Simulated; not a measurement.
Reaction (redistribution): `O[SiH2]/C=C\[SiH](O)O` + `O[SiH2][Si](F)(Cl)Cl` → `O[SiH](O)[Si](F)(Cl)Cl` + `O[SiH2]/C=C\[SiH2]O`

Computed with an electronic-structure code on PBE0-D4/def2-TZVP structures; ΔE is electronic, products minus reactants. CCSD(T)/CBS adds triple-zeta CCSD(T) − MP2 to the extrapolated MP2 energy (def2 sets, frozen cores). Double bonds are as drawn, so ΔE can hold a change between cis and trans. DFT in def2-TZVPP. B3LYP here is the variant with VWN-RPA as its local correlation; programs differ in this. Each species was taken in one conformer, which may not be the lowest.

`O[SiH2]/C=C\[SiH](O)O`:

Z-matrix (Å, degrees):
```
Si
C 1 1.867
O 1 1.637 2 112.9
H 1 1.485 2 109.0 3 -118.6
H 1 1.491 2 106.9 3 124.5
C 2 1.338 1 128.6 3 -3.6
H 2 1.094 1 114.4 3 177.0
H 3 0.968 1 116.3 2 49.5
Si 6 1.853 2 129.3 1 0.7
H 6 1.092 2 117.7 1 -179.9
O 9 1.645 6 108.0 2 -167.3
O 9 1.659 6 107.9 2 -49.5
H 9 1.487 6 114.0 2 72.7
H 11 0.957 9 117.4 6 -126.7
H 12 0.959 9 116.8 6 -160.3
```

`O[SiH2][Si](F)(Cl)Cl`:

Z-matrix (Å, degrees):
```
Si
Si 1 2.336
O 1 1.645 2 106.4
H 1 1.489 2 108.8 3 -121.5
H 1 1.488 2 108.0 3 121.2
Cl 2 2.042 1 108.6 3 -178.3
F 2 1.588 1 112.3 3 63.4
Cl 2 2.036 1 112.4 3 -57.6
H 3 0.958 1 118.9 2 179.6
```

`O[SiH](O)[Si](F)(Cl)Cl`:

Z-matrix (Å, degrees):
```
Si
O 1 1.630
Si 1 2.344 2 103.6
O 1 1.641 2 109.8 3 -119.0
H 1 1.491 2 112.8 3 119.4
H 2 0.959 1 119.2 3 176.3
F 3 1.593 1 109.3 2 -175.0
Cl 3 2.036 1 112.6 2 -56.0
Cl 3 2.040 1 111.6 2 67.1
H 4 0.958 1 118.3 2 -150.5
```

`O[SiH2]/C=C\[SiH2]O`:

Cartesian coordinates in Å:
```
O -0.441 1.017 1.730
Si 0.976 1.206 0.870
C 0.802 0.743 -0.926
C 0.105 -0.272 -1.453
Si -0.882 -1.606 -0.590
O -0.659 -1.656 1.030
H -1.131 1.664 1.571
H 1.389 2.635 0.921
H 1.964 0.365 1.583
H 1.329 1.405 -1.618
H 0.107 -0.362 -2.543
H -0.447 -2.919 -1.126
H -2.312 -1.394 -0.961
H -0.802 -0.827 1.510
```

```csv
level,ΔE (eV)
PBE-D4,0.05
r2SCAN-D4,0.06
PBE0-D4,0.06
PBE,0.05
B3LYP,0.06
HF/def2-TZVPP,0.08
MP2/def2-QZVPP,0.07
MP2/CBS(def2),0.07
```

**Question.** What does CCSD(T)/CBS give? (An estimate is asked.)

**Answer.** Computed: +0.07 eV. The listed levels differ from it by -0.02, -0.01, -0.01, -0.02, -0.01, 0.01, 0.00, 0.00 eV.

Largest T1 diagnostic among the species: 0.012.

CCSD(T)/CBS has its own doubt, a few kJ/mol and more with outer-core shells, so smaller differences from it don't rank the levels.

Wall times of runs on species here (9 to 15 atoms): PBE0-D4/def2-TZVPP single point (4 runs), 4.2 to 51 s each on 2 to 4 threads, plus one NVIDIA H100 GPU for 3 of the runs; r2SCAN-D4/def2-TZVPP single point (4 runs), 4.5 to 30 s each on 2 to 4 threads, plus one NVIDIA H100 GPU for 3 of the runs; CCSD(T)/def2-TZVPP single point (4 runs), 11 s to 4 min each on 2 to 4 threads, plus one NVIDIA H100 GPU for 3 of the runs; PBE0-D4/def2-TZVP vibrational analysis, 3.4 min on 4 threads. The processor was AMD EPYC 7R13. The hosts and some GPUs were shared, and the program was a development build.
